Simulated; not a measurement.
Someone proposes this structure and relaxes it. Al2F4, start arrangement: direct bond, ends eclipsed.

```xyz
6

Al     0.0000     0.0000    -1.2100
Al     0.0000     0.0000     1.2100
F      1.5415     0.0000    -2.1000
F     -1.5415     0.0000    -2.1000
F      1.5415     0.0000     2.1000
F     -1.5415     0.0000     2.1000
```
Charge 0, spin multiplicity 1.

Where does a relaxation with PBE0-D3(BJ)/def2-TZVP, restricted as run take it?

After 7 energy evaluations the energy has fallen by 23.5 kcal/mol and the network of the start is kept, and the end is planar, 5 bonds (2 Al with 3 neighbours, 4 F with 1 neighbour), SMILES [F][Al]([F])[Al]([F])[F]. The end point (D2h): probably a shallow saddle point (21i cm⁻¹; another run reaches a lower structure with the same bonds).

Final geometry:
Distances (Å): Al1–Al2 2.543, Al1–F3 1.641, Al1–F4 1.641, Al2–F5 1.641, Al2–F6 1.641; angles (°): Al2–Al1–F3 120.9, Al2–Al1–F4 120.9, F3–Al1–F4 118.2, Al1–Al2–F5 120.9, Al1–Al2–F6 120.9, F5–Al2–F6 118.2.

Another start of this set ends 0.58 kcal/mol lower at this level (three-dimensional, 5 bonds (2 Al with 3 neighbours, 4 F with 1 neighbour); that end against this one: another conformation, F–Al–Al–F torsions 90° against 0/180°; D2d). Bonds are judged by distance (1.2 times the sum of covalent radii, 1.32 for bridging hydrogen, 1.5 where pieces are held stiffly; atoms across a flat four-ring of two O, N, S or halogen bridges, and doubly bridged s-block atoms, are not joined).
